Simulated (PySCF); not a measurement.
In(F)2(Me)(SH2) (CH5F2InS), SMILES S.[F][In]([F])[CH3] (of its parts, which are bonded in the computed structure), neutral, multiplicity 1.

The structure is a stationary point at B3LYP-D3(BJ)/def2-SVP. The structure was generated by enumeration; whether it is a known compound was not checked. The def2 effective core potentials stand for the cores of In; spin–orbit coupling is left out.

These are PBE/def2-TZVP (PySCF) values and carry that method's errors.

The molecule is in vacuum.

| Quantity | Value |
|---|---|
| total energy | -828.90902 hartree |
| point group | Cs |
| highest occupied level | -7.21 eV |
| lowest empty level | -2.04 eV |
| orbital gap | 5.17 eV |
| dipole moment | 3.32 D |
| quadrupole, principal values (traceless, Buckingham form, about the centre of nuclear charge) | -7.88, -3.39, 11.27 D·Å |
| mean static polarisability | 71.4 bohr³ (10.58 Å³) |
| polarisability, principal values | 59.6, 63.1, 91.5 bohr³ |
